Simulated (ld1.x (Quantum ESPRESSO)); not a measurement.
# Building the RRKJ potential for At (Z = 85) (PBEsol, scalar-relativistic).

At (Z = 85), norm-conserving RRKJ (Kleinman–Bylander form), made with ld1.x (Quantum ESPRESSO) 7.5 (PBEsol, scalar-relativistic). Core [Xe] 4f14 5d10, reference 6s2 6p5. Waves: 6s (bound): rc 1.80 bohr; 6d channel at 0.25 Ry: rc 2.05 bohr; 6p (bound): rc 1.90 bohr. Local part: the p channel. Core correction: a·sin(br)/r model core inside 1.15 bohr. rho0 = 0.001.

Results:

* Cutoffs needed: 40 Ry and 60 Ry (the cutoffs (Ry, on a coarse ladder) from which the occupation-weighted sum of valence levels, in a spherical-Bessel basis at the reference potential, stays within 10 and 1 mRy of its value at 400 Ry)
* Ghost test: ghost state, extra bound levels that the all-electron valence spectrum of the same l lacks: d at -144.2 eV; a true bound ghost makes a file unfit for plane-wave use (spherical-Bessel basis up to 400 Ry, 20 bohr box)
* Largest excitation error: -102 meV (all-electron minus pseudo) for 6s2 6p2, out of 7 test configurations

Generation and tests took about 1.3 s on one core of a shared server CPU.
